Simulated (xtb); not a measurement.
xtb input:

```bash
xtb mol.xyz --gfn 2 --ohess tight --chrg 0 --uhf 1
```
mol.xyz:
```
4

Ge     0.29407821    -0.29263656    -0.03046340
F      0.92927220     1.30701843     0.01053103
F     -0.68135985    -0.46940259    -1.35473274
F     -0.58143508    -0.53894759     1.37607465
```

**Question.** What final total energy does it print?

**Answer.** -16.22786 Eh (GFN2-xTB).
